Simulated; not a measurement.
Reactions of `C=C=CS`.

Calculated with an electronic-structure code (gas phase, PBE0-D4/def2-TZVP geometries, no zero-point term in ΔE). CBS: MP2 limit from def2 TZ/QZ plus the TZ coupled-cluster correction, frozen cores. This one scheme is used for every species, atoms too. Functionals use def2-TZVPP. Open shells (•) are unrestricted, without spin–orbit coupling. Spin–orbit coupling would lower the free atoms: a little for C, S. One conformer a species, not always the lowest.

```json
{"reaction": "`C=C=CS` → 3 C• + 4 H• + S•", "revPBE-D4 (kcal/mol)": "770.2", "ωB97X-V (kcal/mol)": "761.5"}
{"reaction": "`C=C=CS` + `BN` → `BNC=C=C` + H₂S", "revPBE-D4 (kcal/mol)": "1.9", "ωB97X-V (kcal/mol)": "1.3"}
{"reaction": "`C=C=CS` → `C=CC=S`", "revPBE-D4 (kcal/mol)": "-14.7", "ωB97X-V (kcal/mol)": "-14.2"}
{"reaction": "`C=C=CS` + NH₃ → `C=C=CN` + H₂S", "revPBE-D4 (kcal/mol)": "3.9", "ωB97X-V (kcal/mol)": "2.7"}
```

Problem. Give the CCSD(T)/CBS values in the same order. (Estimate.)

Solution. Computed: 759.4, 1.5, -16.8, 4.2 kcal/mol.

Largest T1 diagnostic: 0.016, for `C=CC=S`.

Wall times of runs on species here (3 to 11 atoms): revPBE-D4/def2-TZVPP single point (7 runs), 0.15 to 3 s each; PBE0-D4/def2-TZVP vibrational analysis (7 runs), 2.9 s to 3.3 min each. They ran on 2 threads of various AMD EPYC and Arm Neoverse processors (where recorded). Some hosts were shared with other jobs. The program was a development build.
